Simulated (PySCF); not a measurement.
Species: Au(NCMe)I, C₂H₃AuIN (singlet state).
Cartesian coordinates in Å at the PBE0-D3(BJ)/def2-SVP level; atoms count from 1:
```xyz
8
C2H3AuIN angstrom
Au     0.0250    0.0065   -2.7927
N      0.0299   -0.0013   -0.7715
C      0.0212   -0.0107    0.3817
C      0.0126   -0.0204    1.8282
H      0.2663    0.9791    2.2099
H      0.7507   -0.7449    2.2018
H     -0.9850   -0.3028    2.1940
I      0.0175    0.0089   -5.3352
```

Method: PBE0-D3(BJ)/def2-SVP geometry optimisation, gas phase, def2 core potentials past Kr in PySCF.

Problem. Which atoms are bound to Au1, and at what distances?

Solution. 2 atoms: N2 2.021 Å, I8 2.543 Å. The nearest atom not counted as bound is C3, at 3.17 Å.

Problem. What is the shape at Au1?

Solution. Linear: angle 179.8°.

Problem. What are the other bond lengths?

Solution. N2–C3 1.153 Å; C3–C4 1.447 Å; C4–H5, C4–H6, C4–H7 1.100 Å.

Problem. Give some angles away from the centre.

Solution. Au1–N2–C3 179.4°, N2–C3–C4 179.9°.

Problem. What are the rotational constants (commonest isotopes, rigid rotor)?

Solution. A = 155821, B = 408.5, C = 408.5 MHz: a prolate symmetric top.

Point group: C3v (tolerance 0.08 Å). Charge 0, singlet. PBE0-D3(BJ)/def2-SVP frequencies: not computed here.

The PBE0-D3(BJ)/def2-SVP geometry optimisation behind this (8 atoms in its input) took 39 s (wall time) on one thread of Arm Neoverse V2, with a peak memory of 0.48 GiB. The host was shared, so the time is rough.
